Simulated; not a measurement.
Mean bond length (Å) of eight silicon and germanium compounds: PBE-D3(BJ) beside PBE0-D3(BJ), computed with an electronic-structure code for isolated molecules in the bases named; differences from unrounded values. The eight are the first of their class met in an unordered collection, after screening for sound electronic states; none was chosen by its value. Each level has its own optimised geometry.

| molecule | basis | PBE0-D3(BJ) |
|---|---|---|
| C2H7FOSi, SMILES C[Si@H](F)CO | def2-SVP | 1.342 |
| C5H10Si, SMILES C=CC1C[SiH2]C1 | def2-SVP | 1.345 |
| C3H6OSi, SMILES C1=C[SiH2]CO1 | def2-SVP | 1.388 |
| CH₇FOSi₂, SMILES [SiH2](CO)[SiH2]F | def2-SVP | 1.496 |
| chloro(silylmethyl)silane (CH7ClSi2), SMILES [SiH3]C[SiH2]Cl | def2-SVP | 1.550 |
| CH8FNSi2, SMILES C[Si@@H](F)N[SiH3] | def2-SVP | 1.438 |
| C3H8ClNSi, SMILES C(=N\C)/[Si@@H](C)Cl | def2-SVP | 1.366 |
| Si(H)2(Br)(OMe) (CH₅BrOSi), SMILES CO[SiH2]Br | def2-SVP | 1.445 |

### Question
Estimate the PBE-D3(BJ) values and say how PBE-D3(BJ) differs from PBE0-D3(BJ) over the set. (Estimate from the structure and the level; the computed values follow.)

### Answer

| molecule | PBE-D3(BJ) | difference |
|---|---|---|
| C2H7FOSi, SMILES C[Si@H](F)CO | 1.353 | 0.011 |
| C5H10Si, SMILES C=CC1C[SiH2]C1 | 1.355 | 0.009 |
| C3H6OSi, SMILES C1=C[SiH2]CO1 | 1.399 | 0.011 |
| CH₇FOSi₂, SMILES [SiH2](CO)[SiH2]F | 1.508 | 0.012 |
| chloro(silylmethyl)silane (CH7ClSi2), SMILES [SiH3]C[SiH2]Cl | 1.561 | 0.011 |
| CH8FNSi2, SMILES C[Si@@H](F)N[SiH3] | 1.448 | 0.011 |
| C3H8ClNSi, SMILES C(=N\C)/[Si@@H](C)Cl | 1.376 | 0.010 |
| Si(H)2(Br)(OMe) (CH₅BrOSi), SMILES CO[SiH2]Br | 1.458 | 0.013 |
PBE-D3(BJ) lies below PBE0-D3(BJ) in 0 and above it in 8 of the eight; the mean signed difference is 0.011 and the largest 0.013 Å.
